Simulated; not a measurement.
`B/C=N\BO` + `C=CCBr` → `BC=NB` + `O/C=C\CBr`  (formal exchange of groups at a B–O bond)

Computed with an electronic-structure code on PBE0-D4/def2-TZVP structures; ΔE is electronic, products minus reactants. CCSD(T)/CBS is the MP2 limit (def2-TZVPP, def2-QZVPP) plus CCSD(T) − MP2 in def2-TZVPP, frozen cores. Double bonds are as drawn, so ΔE can hold a change between cis and trans. For Br outer-core shells are correlated without core-valence functions, which leaves a few kJ/mol of doubt a bond. Scalar relativity is left out up to krypton. One conformer a species, not always the lowest. Close contacts that the SMILES don't draw, and that count in the energies: N···B 1.92 Å in `B/C=N\BO`.

| species | CCSD(T)/def2-TZVPP energy (Eh) |
| --- | --- |
| `B/C=N\BO` | -220.43527 |
| `C=CCBr` | -2689.79291 |
| `BC=NB` | -145.24173 |
| `O/C=C\CBr` | -2764.92561 |

Task: Work out ΔE.

Result: ΔE = (-145.24173) + (-2764.92561) − (-220.43527) − (-2689.79291) = 0.06084 Eh = +1.66 eV. CCSD(T)/CBS gives +1.65 eV.

Largest T1 diagnostic among the species: 0.017.

From PBE to PBE0 (25 % exact exchange), in def2-TZVPP and without D4, ΔE moves by +0.08 eV. In def2-TZVPP, CCSD(T) changes the Hartree–Fock value by +0.21 eV (the triples alone add +0.03 eV) and MP2 changes it by +0.34 eV.

Wall-clock times of runs on species here (9 to 10 atoms): PBE0-D4/def2-TZVPP single point (4 runs), 1.6 to 3.5 s each; CCSD(T)/def2-TZVPP single point (4 runs), 45 s to 3.9 min each. They ran on 2 to 4 threads of various Arm Neoverse and Intel Xeon processors. The hosts were shared with other jobs. The program was a development build.
